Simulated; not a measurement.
Consider the ligand exchange at a Ga–Se bond: `C[Se][GaH][F]` + HCl → `[F][GaH][Cl]` + `C[SeH]`.

Gas-phase electronic energies from the program, PBE0-D4/def2-TZVP geometries. CCSD(T)/CBS is the MP2 limit (def2-TZVPP, def2-QZVPP) plus CCSD(T) − MP2 in def2-TZVPP, frozen cores. This one scheme is used for every species. DFT in def2-TZVPP. B3LYP here is the variant with VWN-RPA as its local correlation; programs differ in this. HSE06 is defined as in plane-wave codes. For Ga, Se outer-core shells are correlated without core-valence functions, which leaves a few kJ/mol of doubt a bond. Scalar relativity is left out up to krypton. One conformer a species, not always the lowest.

```
          level  ΔE (kcal/mol)  difference from CCSD(T)/CBS
         PBE-D4           -1.2                          0.7
        BLYP-D4           -1.7                          0.2
       B3LYP-D4           -2.3                         -0.4
     r2SCAN0-D4           -2.9                         -1.0
       HSE06-D4           -2.1                         -0.2
        ωB97X-V           -3.8                         -1.9
       PBE-QIDH           -3.1                         -1.2
           BLYP           -3.4                         -1.5
         r2SCAN           -2.7                         -0.8
        r2SCANh           -2.9                         -1.0
          BHLYP           -4.7                         -2.8
  HF/def2-TZVPP           -7.3                         -5.4
CCSD/def2-TZVPP           -3.3                         -1.4
  HF/def2-QZVPP           -7.6                         -5.7
   HF/CBS(def2)           -7.7                         -5.8
  MP2/CBS(def2)           -1.7                          0.2
    CCSD(T)/CBS           -1.9                            0
```

Largest T1 diagnostic among the species: 0.013.

From PBE to PBE0 (25 % exact exchange), in def2-TZVPP and without D4, ΔE moves by −0.8 kcal/mol. The D4 term adds +1.4 kcal/mol with B3LYP and +0.8 kcal/mol with PBE0; it sums over pairs of atoms, weighted by their polarisabilities, and B3LYP, whose exchange is more repulsive, gets the larger term. In def2-TZVPP, CCSD(T) changes the Hartree–Fock value by +4.7 kcal/mol (the triples alone add +0.7 kcal/mol) and MP2 changes it by +4.9 kcal/mol.

CCSD(T)/CBS has its own doubt, a few kJ/mol and more with outer-core shells, so smaller differences from it don't rank the levels.

Wall times of runs on species here (2 to 8 atoms): CCSD(T)/def2-QZVPP single point, 0.95 s on 2 threads; PBE-D4/def2-TZVPP single point (4 runs), 0.25 to 2.5 s each on 2 to 4 threads; HSE06-D4/def2-TZVPP single point, 2.2 s on 2 threads; wB97X-V/def2-TZVPP single point (4 runs), 0.6 to 9 s each on 2 to 4 threads; PBE0-D4/def2-TZVP relaxation (4 runs), 0.65 s to 2 min each on 2 to 4 threads; PBE0-D4/def2-TZVP vibrational analysis (4 runs), 1.5 s to 2.2 min each on 2 to 4 threads. The processor wasn't recorded. The program was a development build.
